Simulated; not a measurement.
Question: These are the eigenvalues of the occupied orbitals of an atom or ion with whole-number occupations (eV). Calculated with a radial shooting solver on a logarithmic mesh with Libxc functionals: Dirac Kohn-Sham, LB94 model potential, spin-unpolarised, spherical densities, finite nucleus; Fermi nuclear charge, rms radius of each element as measured or else 0.836 A^(1/3) + 0.57 fm.

1s1/2: -151289.4
2s1/2: -33320.82
2p1/2: -32497.99
2p3/2: -26258.36
3s1/2: -12071.84
3p1/2: -11695.15
3p3/2: -10161.50
3d3/2: -9584.757
3d5/2: -9285.447
4s1/2: -6077.798

Which element is it, and in what charge state? The configuration may be excited. Open shells, if any, fill j = l - 1/2 first.

Answer: Z = 101, mendelevium, charge +72: Md72+ in [Ar] 3d10 4s1. The list shows which subshells hold electrons but not how many an open one holds; the 1s level, -5559.8 hartree, gives Z - s = 105.4 by -(Z - s)^2/2, which with screening and relativity narrows Z to a few neighbours, and the depths of the outer levels then fix element, charge and occupations together.

Timing: the calculation behind this took 0.08 s of wall time on one thread (processor not recorded).
